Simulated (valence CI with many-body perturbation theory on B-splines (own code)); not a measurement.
# Level structure of At⁵³⁺

Calculated by valence CI with perturbative core correlation (CI+MBPT): four valence electrons over a frozen Dirac-Fock core [Ar] 3d10, radial functions for each j: 11 s, 11 p, 10 d, 8 f, 5 g, 2 h, with the one-electron correlation potential Σ1, the two-electron term Σ2, the three-electron term Σ3, Breit, model QED; selected CI, second order for the rest, scaled by the run's own slope (own B-spline code, finite nucleus).

No measured spectrum was set against this ion. As an estimate, large intervals hold to a few tenths of a per cent, small ones and those within an open d or f shell to about a per cent. Among the levels kept, up to 420 cm⁻¹ of a level comes from second order outside the variational space, and about a tenth of that is noise between levels of different J, which matters for small intervals.

Levels 1 to 45 of 182, with energies above the lowest level, (4s^2 4p1/2^2) J=0. "Leading %" is the weight of the configuration and term that name the level; weights of strongly mixed levels are sums over their largest components and can fall short. In the jj column 3d3/2^4 stands for four electrons in 3d with j = 3/2. Lifetimes count E1, E2, E3, M1 and M2 decay at the calculated energies, and are blank where another channel may lead or the interval is too uncertain; long ones can be off by a factor of two.

| No. | Configuration | Term | J | E (Ry) | Leading % | Leading jj | Lifetime | Second component |
| --- | --- | --- | --- | --- | --- | --- | --- | --- |
| 1 | 4s2.4p2 | 3P | 0 | 0.000 | 69 | 4s^2 4p1/2^2 (100 %) |  | 31 % 4s2.4p2 1S |
| 2 | 4s2.4p2 | 3P | 1 | 14.493 | 100 | 4s^2 4p1/2 4p3/2 (100 %) | 20.9 ns |  |
| 3 | 4s2.4p2 | 1D | 2 | 14.876 | 64 | 4s^2 4p1/2 4p3/2 (99 %) | 350 ns | 35 % 4s2.4p2 3P |
| 4 | 4s.4p3 | 3P° | 2 | 23.748 | 47 | 4s 4p1/2^2 4p3/2 (98 %) | 25.9 ps | 27 % 4s.4p3 5S° |
| 5 | 4s.4p3 | 3D° | 1 | 25.058 | 33 | 4s 4p1/2^2 4p3/2 (94 %) | 888 fs | 27 % 4s.4p3 1P° |
| 6 | 4s2.4p.4d | 3F° | 2 | 28.632 | 75 | 4s^2 4p1/2 4d3/2 (99 %) | 35.0 ps | 20 % 4s2.4p.4d 1D° |
| 7 | 4s2.4p2 | 3P | 2 | 29.664 | 64 | 4s^2 4p3/2^2 (99 %) | 7.20 ns | 35 % 4s2.4p2 1D |
| 8 | 4s2.4p.4d | 3D° | 1 | 30.325 | 50 | 4s^2 4p1/2 4d3/2 (94 %) | 229 fs | 28 % 4s2.4p.4d 1P° |
| 9 | 4s2.4p2 | 1S | 0 | 30.490 | 68 | 4s^2 4p3/2^2 (99 %) | 6.61 ns | 31 % 4s2.4p2 3P |
| 10 | 4s2.4p.4d | 3P° | 2 | 32.584 | 46 | 4s^2 4p1/2 4d5/2 (96 %) | 1.69 ps | 33 % 4s2.4p.4d 3D° |
| 11 | 4s2.4p.4d | 3F° | 3 | 32.667 | 51 | 4s^2 4p1/2 4d5/2 (98 %) | 2.33 ps | 26 % 4s2.4p.4d 1F° |
| 12 | 4s.4p3 | 3D° | 2 | 37.921 | 49 | 4s 4p1/2 4p3/2^2 (96 %) | 1.74 ps | 46 % 4s.4p3 5S° |
| 13 | 4s.4p2.4d | 3D | 1 | 37.995 | 44 | 4s 4p1/2^2 4d3/2 (99 %) | 11.1 ps | 39 % 4s.4p2.4d 5F |
| 14 | 4s.4p2.4d | 3D | 2 | 38.336 | 30 | 4s 4p1/2^2 4d3/2 (97 %) | 11.1 ps | 19 % 4s.4p2.4d 5F |
| 15 | 4s.4p3 | 3D° | 3 | 38.711 | 96 | 4s 4p1/2 4p3/2^2 (96 %) | 2.30 ps |  |
| 16 | 4s.4p3 | 3P° | 0 | 39.221 | 96 | 4s 4p1/2 4p3/2^2 (96 %) | 1.24 ps |  |
| 17 | 4s.4p3 | 3P° | 1 | 39.894 | 44 | 4s 4p1/2 4p3/2^2 (95 %) | 712 fs | 20 % 4s.4p3 3D° |
| 18 | 4s.4p3 | 1D° | 2 | 40.043 | 70 | 4s 4p1/2 4p3/2^2 (92 %) | 502 fs | 15 % 4s.4p3 3D° |
| 19 | 4s.4p3 | 3S° | 1 | 40.173 | 36 | 4s 4p1/2 4p3/2^2 (98 %) | 387 fs | 23 % 4s.4p3 3D° |
| 20 | 4s.4p2.4d | 3D | 3 | 41.724 | 35 | 4s 4p1/2^2 4d5/2 (97 %) | 2.07 ps | 20 % 4s.4p2.4d 5D |
| 21 | 4s.4p2.4d | 3F | 2 | 42.437 | 27 | 4s 4p1/2^2 4d5/2 (95 %) | 1.98 ps | 22 % 4s.4p2.4d 1D |
| 22 | 4s2.4p.4d | 3D° | 2 | 44.568 | 49 | 4s^2 4p3/2 4d3/2 (91 %) | 261 fs | 22 % 4s2.4p.4d 1D° |
| 23 | 4s2.4p.4d | 3P° | 1 | 44.734 | 55 | 4s^2 4p3/2 4d3/2 (95 %) | 304 fs | 36 % 4s2.4p.4d 3D° |
| 24 | 4s2.4p.4d | 3F° | 3 | 44.736 | 46 | 4s^2 4p3/2 4d3/2 (95 %) | 361 fs | 36 % 4s2.4p.4d 1F° |
| 25 | 4s2.4p.4d | 3P° | 0 | 44.744 | 95 | 4s^2 4p3/2 4d3/2 (95 %) | 321 fs |  |
| 26 | 4s2.4p.4d | 3F° | 4 | 46.770 | 99 | 4s^2 4p3/2 4d5/2 (99 %) | 15.6 ns |  |
| 27 | 4s2.4p.4d | 3P° | 2 | 47.200 | 44 | 4s^2 4p3/2 4d5/2 (96 %) | 3.16 ps | 40 % 4s2.4p.4d 1D° |
| 28 | 4s2.4p.4f | 3G | 3 | 47.901 | 70 | 4s^2 4p1/2 4f5/2 (96 %) | 3.01 ps | 19 % 4s2.4p.4f 1F |
| 29 | 4s2.4p.4d | 3D° | 3 | 48.356 | 60 | 4s^2 4p3/2 4d5/2 (95 %) | 799 fs | 38 % 4s2.4p.4d 1F° |
| 30 | 4s2.4p.4f | 3F | 2 | 48.444 | 46 | 4s^2 4p1/2 4f5/2 (96 %) | 2.79 ps | 29 % 4s2.4p.4f 1D |
| 31 | 4s2.4p.4d | 1P° | 1 | 48.635 | 63 | 4s^2 4p3/2 4d5/2 (97 %) | 1.28 ps | 24 % 4s2.4p.4d 3P° |
| 32 | 4s2.4p.4f | 3D | 3 | 49.165 | 50 | 4s^2 4p1/2 4f7/2 (96 %) | 3.03 ps | 29 % 4s2.4p.4f 3F |
| 33 | 4s2.4p.4f | 3G | 4 | 49.183 | 42 | 4s^2 4p1/2 4f7/2 (97 %) | 4.20 ps | 29 % 4s2.4p.4f 1G |
| 34 | 4p4 | 3P | 2 | 49.252 | 59 | 4p1/2^2 4p3/2^2 (87 %) | 581 fs | 28 % 4p4 1D |
| 35 | 4p4 | 1S | 0 | 49.955 | 56 | 4p1/2^2 4p3/2^2 (87 %) | 620 fs | 31 % 4p4 3P |
| 36 | 4s.4p2.4d | 5D | 0 | 51.686 | 83 | 4s 4p1/2 4p3/2 4d3/2 (96 %) | 7.30 ps | 14 % 4s.4p2.4d 3P |
| 37 | 4s.4p2.4d | 5D | 1 | 51.707 | 52 | 4s 4p1/2 4p3/2 4d3/2 (99 %) | 11.2 ps | 22 % 4s.4p2.4d 5F |
| 38 | 4s.4p2.4d | 5F | 2 | 51.755 | 43 | 4s 4p1/2 4p3/2 4d3/2 (95 %) | 2.71 ps | 15 % 4s.4p2.4d 3F |
| 39 | 4s.4p2.4d | 5F | 3 | 52.014 | 43 | 4s 4p1/2 4p3/2 4d3/2 (96 %) | 9.37 ps | 35 % 4s.4p2.4d 3F |
| 40 | 4s.4p2.4d | 3G | 4 | 52.760 | 30 | 4s 4p1/2 4p3/2 4d3/2 (92 %) | 17.7 ps | 21 % 4s.4p2.4d 5F |
| 41 | 4s.4p2.4d | 3F | 2 | 53.378 | 65 | 4s 4p1/2 4p3/2 4d3/2 (92 %) | 639 fs | 9 % 4s.4p2.4d 3P |
| 42 | 4s.4p2.4d | 3D | 3 | 53.678 | 31 | 4s 4p1/2 4p3/2 4d3/2 (90 %) | 336 fs | 18 % 4s.4p2.4d 5P |
| 43 | 4s.4p2.4d | 3P | 1 | 53.739 | 23 | 4s 4p1/2 4p3/2 4d3/2 (97 %) | 342 fs | 20 % 4s.4p2.4d 5P |
| 44 | 4s.4p2.4d | 3D | 2 | 53.794 | 29 | 4s 4p1/2 4p3/2 4d3/2 (93 %) | 287 fs | 22 % 4s.4p2.4d 5P |
| 45 | 4s.4p2.4d | 3D | 1 | 53.952 | 39 | 4s 4p1/2 4p3/2 4d3/2 (96 %) | 395 fs | 17 % 4s.4p2.4d 5P |

The ionisation energy to 4s2.4p 2P°_1/2 of the next ion comes out as 3314.2 eV (NIST: 3312 ± 5 eV (theoretical)). All 182 levels together are meant to be complete up to 75.576 Ry.

Timing: a run of the calculation behind this took 2.8 min on one thread of Arm Neoverse V1. The host was shared with other jobs, which can slow a run.
